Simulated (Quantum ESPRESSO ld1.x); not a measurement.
Problem. The table gives one normalised radial function P(r) = r R(r) (large component) of Cf3+ in [Rn] 5f9 (r in bohr). All-electron calculation, Dirac Kohn-Sham, revPBE, spin-unpolarised, spherical densities, point nucleus; open shells are shared between the two j in proportion to 2j + 1. Program: ld1.x of Quantum ESPRESSO 7.5.

r	P
0.001917	0.0050
0.002577	0.0084
0.003438	0.0138
0.004622	0.0227
0.006214	0.0363
0.008288	0.0557
0.01114	0.0832
0.01498	0.1173
0.01998	0.1511
0.02686	0.1721
0.03612	0.1555
0.04817	0.0791
0.06477	-0.0612
0.08708	-0.2026
0.1161	-0.2208
0.1561	-0.0291
0.2099	0.2541
0.28	0.3013
0.3765	-0.0478
0.5061	-0.4459
0.6751	-0.3529
0.9076	0.2503
1.22	0.8077
1.627	0.8989
2.188	0.6046
2.942	0.2567
3.924	0.0681
5.275	0.0088

Which n and l does it have? It may be an empty orbital.

Solution. n = 6, l = 1: the number of nodes gives n - l - 1 = 4, the rise at small r points to l (this Dirac orbital starts as r^gamma with gamma = sqrt((l + 1)^2 - (Z/c)^2) = 1.87; the j = 3/2 orbital of l + 1 starts with the same power, but with a smaller coefficient, and then steepens), and the extent must fit the shell. The curve is that of 6p3/2; the two j differ most near the nucleus, where j = l - 1/2 has the larger amplitude, and in heavy atoms j = l - 1/2 is also the more compact. 6p3/2: eigenvalue -48.035 eV, 4 radial nodes at r = 0.0576, 0.161, 0.365, 0.814 bohr, <r> = 1.66 bohr, 90 % of the charge inside 2.39 bohr.

Time and hardware: the run behind this took 1.8 s (wall time) on one thread (processor not recorded).
